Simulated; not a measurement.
Results of a calculation; reference values are marked as such.
All-electron atom: Rn IV in [Hg] 6p3. Level of theory: Dirac Kohn-Sham, Slater X-alpha with alpha = 0.785, spin-unpolarised, spherical densities, finite nucleus; open shells fill j = l - 1/2 first; Fermi nuclear charge, rms radius 5.6915 fm (a radial shooting solver on a logarithmic mesh with Libxc functionals).

Normalised radial functions P(r) = r R(r) (large component), r in bohr:

r,5p1/2,5d3/2
0.001649,0.0273,0.0001
0.00192,0.0319,0.0002
0.002235,0.0375,0.0003
0.002581,0.0437,0.0004
0.003005,0.0516,0.0005
0.00347,0.0605,0.0007
0.00404,0.0716,0.0010
0.004703,0.0849,0.0015
0.005432,0.0998,0.0021
0.006323,0.1182,0.0030
0.007361,0.1398,0.0043
0.008502,0.1633,0.0060
0.009897,0.1913,0.0087
0.01143,0.2207,0.0123
0.01331,0.2540,0.0176
0.01549,0.2883,0.0250
0.01789,0.3197,0.0348
0.02083,0.3484,0.0488
0.02405,0.3674,0.0666
0.028,0.3732,0.0912
0.0326,0.3577,0.1230
0.03765,0.3171,0.1603
0.04383,0.2416,0.2072
0.05102,0.1299,0.2603
0.05892,-0.0060,0.3131
0.0686,-0.1700,0.3650
0.07922,-0.3249,0.4018
0.09223,-0.4574,0.4155
0.1074,-0.5210,0.3894
0.124,-0.4863,0.3168
0.1444,-0.3319,0.1840
0.168,-0.0673,-0.0004
0.1941,0.2406,-0.2025
0.2259,0.5458,-0.4078
0.2609,0.7274,-0.5506
0.3038,0.7257,-0.6001
0.3536,0.4928,-0.5138
0.4084,0.0921,-0.3038
0.4754,-0.4240,0.0234
0.5491,-0.8821,0.3794
0.6392,-1.2171,0.7321
0.7442,-1.3329,0.9930
0.8594,-1.2443,1.1146
1,-1.0048,1.1026
1.165,-0.7076,0.9723
1.345,-0.4473,0.7830
1.566,-0.2399,0.5635
1.808,-0.1155,0.3742
2.105,-0.0453,0.2174
2.451,-0.0147,0.1114
2.831,-0.0041,0.0518
3.295,-0.0009,0.0197
3.836,-0.0001,0.0062
4.43,0.0000,0.0017
5.158,0.0000,0.0003
5.957,0.0000,0.0001
6.934,0.0000,0.0000

5p1/2: eigenvalue -185.39 eV, 3 radial nodes at r = 0.0586, 0.174, 0.420 bohr, <r> = 0.806 bohr, 90 % of the charge inside 1.15 bohr. 5d3/2: eigenvalue -81.099 eV, 2 radial nodes at r = 0.168, 0.471 bohr, <r> = 1.04 bohr, 90 % of the charge inside 1.54 bohr.

Timing: the calculation behind this needed 0.21 s on one thread (processor not recorded).
